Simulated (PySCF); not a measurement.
## NMR parameters of Cu(py)I

Cu(py)I, C5H5CuIN, point group C2v.

Geometry:
```csv
atom,x (Å),y (Å),z (Å)
Cu1,0.008,-0.024,-2.788
N2,0.006,-0.012,-0.865
C3,0.789,-0.852,-0.173
C4,0.815,-0.874,1.216
C5,-0.002,0.010,1.916
C6,-0.815,0.883,1.198
C7,-0.782,0.840,-0.190
H8,1.415,-1.530,-0.760
H9,1.470,-1.576,1.734
H10,-0.005,0.018,3.009
H11,-1.472,1.593,1.701
H12,-1.404,1.508,-0.791
I13,0.008,-0.037,-5.185
```

GIAO calculations in PySCF 2.14.0 with density-fitted response routines on the PBE0-D3(BJ)/def2-SVP structure: isolated species, scalar relativity only through the core potential, equivalent atoms averaged; basis pcSseg-1 (pcSseg-2 on Cu, def2-TZVP on I).

Q: Give the isotropic shieldings (ppm) with B3LYP, PBE, PBE0.

A: 
```tsv
atoms	environment	B3LYP	PBE	PBE0
Cu1	Cu bonded to I, N	982	584	1048
N2	nitrogen bonded to 2 C, Cu	-25.2	-9.5	-17.7
C3/C7	carbon bonded to C, N, H	23.1	29.1	28.6
C5	carbon bonded to 2 C, H	34.0	40.1	39.3
C4/C6	carbon bonded to 2 C, H	47.3	49.8	53.0
H8/H12	hydrogen on a carbon bonded to C, N	22.81	22.71	22.57
H10	hydrogen on a carbon bonded to 2 C	23.54	23.53	23.26
H9/H11	hydrogen on a carbon bonded to 2 C	23.96	23.85	23.69
HOMO–LUMO gap (eV)	–	3.22	1.81	3.60
```

Q: And the chemical shifts, against references computed in the same way?

A: 
```json
{"atoms": "N2", "nucleus, reference": "15N, NH3", "B3LYP": "288.7", "PBE": "274.6", "PBE0": "283.4"}
{"atoms": "C3/C7", "nucleus, reference": "13C, TMS", "B3LYP": "156.1", "PBE": "150.9", "PBE0": "155.8"}
{"atoms": "C5", "nucleus, reference": "13C, TMS", "B3LYP": "145.2", "PBE": "139.9", "PBE0": "145.1"}
{"atoms": "C4/C6", "nucleus, reference": "13C, TMS", "B3LYP": "131.9", "PBE": "130.3", "PBE0": "131.4"}
{"atoms": "H8/H12", "nucleus, reference": "1H, TMS", "B3LYP": "8.58", "PBE": "8.48", "PBE0": "8.69"}
{"atoms": "H10", "nucleus, reference": "1H, TMS", "B3LYP": "7.85", "PBE": "7.67", "PBE0": "8.01"}
{"atoms": "H9/H11", "nucleus, reference": "1H, TMS", "B3LYP": "7.43", "PBE": "7.35", "PBE0": "7.58"}
```

Q: Which part of the shielding of Cu1 depends on the functional?

A: Diamagnetic: B3LYP 2405, PBE 2404, PBE0 2405 ppm; paramagnetic: B3LYP -1423, PBE -1820, PBE0 -1357 ppm. The diamagnetic part, set mainly by inner electrons, hardly moves; the paramagnetic part goes with low-lying magnetically allowed excitations and carries the spread.

I is described by an effective core potential, so it has no shielding of its own here; spin–orbit effects on the atoms bonded to it, which can be large, are absent, and the values of these neighbours are rough. Experimental scales use liquid or dissolved standards, which lie at an offset from isolated NH3 (liquid NH3: subtract about 20 ppm). Unscaled 15N shifts of sp2 nitrogen come out 20 to 40 ppm too high even then.

Timing: 3 timed runs behind this (inputs of 13 atoms) took 52 s to 1.7 min of wall time each, on one thread of Arm Neoverse V1. The hosts were shared with other jobs.
